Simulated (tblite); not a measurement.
All values are computed: GFN2-xTB (tblite) harmonic vibrations without scaling, gas phase. The method is semi-empirical: single wavenumbers can be off by several per cent or more. Modes of hydrogen on silicon can be 10 to 20 % off. One conformer each. Thermal functions are those of the rigid rotor and harmonic oscillator, without mixing of conformers.

Task: Order these by their ideal-gas entropy at 298.15 K and 1 bar, highest first (cal/(mol K)).
A. `CO[C@@H]1CO[C+](C)O1`
B. `CCn1ccnc1`
C. `CC(=S)[C@@H]1[SiH2]SCS[C@@H]1F`
D. `CC(=C)/C=C/CC#C`

Result: C (111.8), D (96.1), A (91.7), B (81.5).

```csv
SMILES,atoms,mass (u),symmetry number,modes under 300 cm⁻¹,ZPE (kcal/mol),S translation (cal/(mol K)),S rotation,S vibration,S,Cp
CC(=S)[C@@H]1[SiH2]SCS[C@@H]1F,19,211.96,1,10,80.0,42.0,31.4,38.4,111.8,47.3
C#CC/C=C/C(=C)C,18,106.08,1,7,92.6,39.9,28.9,27.2,96.1,36.4
CO[C@@H]1CO[C+](C)O1,17,117.06,1,6,85.3,40.2,28.2,23.3,91.7,32.3
CCn1ccnc1,15,96.07,1,3,78.3,39.6,27.0,14.9,81.5,26.0
```

Entropies and Cp are for 298.15 K and 1 bar.

Cost: 3 of the runs behind this (GFN2-xTB harmonic vibrations; inputs of 15 to 19 atoms) took 0.35 to 2.1 s of wall time each, on one thread of Arm Neoverse N1 or Arm Neoverse V1. The hosts were shared, so the times are rough.
